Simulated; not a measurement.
The numbers below are computed, except where a source is named.
Fractional charge and spin in the 6p shell of americium: the spin-up occupation runs from 2 to 3 and the spin-down occupation from 2 to 3; the fullest corner is Am3+, [Hg] 5f(up 3, down 3) 6p(up 3, down 3). Code: a radial shooting solver on a logarithmic mesh with Libxc functionals. Model: scalar-relativistic Kohn-Sham, LDA (Slater exchange, Perdew-Wang correlation), spin-polarised, spherical densities, finite nucleus; Fermi nuclear charge, rms radius of each element as measured or else 0.836 A^(1/3) + 0.57 fm. Energy (eV) above the fullest corner. The planes named below are the two flat planes that join the four corners, with an edge along up + down = one added electron.

down \ up        2     2.25     2.5    2.75       3
2          122.936  104.748  87.358  70.759  54.944
2.25       104.748   87.401  70.843  55.068  40.069
2.5         87.358   70.843  55.109  40.150  25.959
2.75        70.759   55.068  40.150  25.998  12.605
3           54.944   40.069  25.959  12.605   0.000

Corners above the fullest one (they belong to Am4+ and the next ion): (up 3, down 2) 54.944 eV, (up 2, down 3) 54.944 eV, (up 2, down 2) 122.94 eV. With half an added electron in each spin the energy lies 0.165 eV from the planes, and with half an added electron in spin up alone -1.582 eV. The planes are only a guide here: the flat-plane condition holds for ground states with one frontier orbital, while this shell lies below other occupied shells, so the corners above the fullest one are inner-hole states and not the ground states of those ions.

Timing: 15 timed runs behind this needed 0.33 to 0.35 s of wall time each (median 0.34 s), on one thread (processor not recorded).
